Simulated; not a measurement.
Dispersion coefficients C6 (hartree bohr^6) between ground-configuration atoms and ions, from the Casimir-Polder integral (3/pi) of alpha_A(iw) alpha_B(iw). All-electron calculation, scalar-relativistic Kohn-Sham, LB94 model potential, spin-polarised, spherical densities, finite nucleus; open shells are filled with parallel spins first (spin-orbit coupling, left out, can overturn this in heavy ions); Fermi nuclear charge, rms radius of each element as measured or else 0.836 A^(1/3) + 0.57 fm. Program: a radial shooting solver on a logarithmic mesh with Libxc functionals. Response by self-consistent Sternheimer equations with the Hartree and adiabatic LDA kernel, the relativistic mass of each level held fixed and spin-orbit coupling left out. For heavy and open-shell atoms this level of theory can miss by tens of per cent.

C6,Er2+,Gd2+,Lr2+,Hg2+,As,Sg+,Rn3+
Er2+,38.09,,,,,,
Gd2+,50.21,67.40,,,,,
Lr2+,69.91,95.35,138.2,,,,
Hg2+,43.82,57.71,80.01,50.48,,,
As,86.71,122.6,183.0,99.02,256.7,,
Sg+,103.8,143.5,209.8,118.8,284.4,321.9,
Rn3+,54.64,73.13,102.8,62.91,131.4,154.7,79.59

Static polarisabilities (bohr^3): Er2+ ([Xe] 4f12) 7.256, Gd2+ ([Xe] 4f7 5d1) 11.32, Lr2+ ([Rn] 5f14 7s1) 19.83, Hg2+ ([Xe] 4f14 5d10) 7.703, As ([Ar] 3d10 4s2 4p3) 31.05, Sg+ ([Rn] 5f14 6d3 7s2) 30.93, Rn3+ ([Hg] 6p3) 11.00. The combination rule 2 Ca Cb / ((alpha_b/alpha_a) Ca + (alpha_a/alpha_b) Cb) gives 285.5 for Sg+-As, against 284.4 from the integral.

Time and hardware: 7 timed runs behind this took 1 to 2.8 s of wall time each (median 1.9 s), on one thread (processor not recorded).
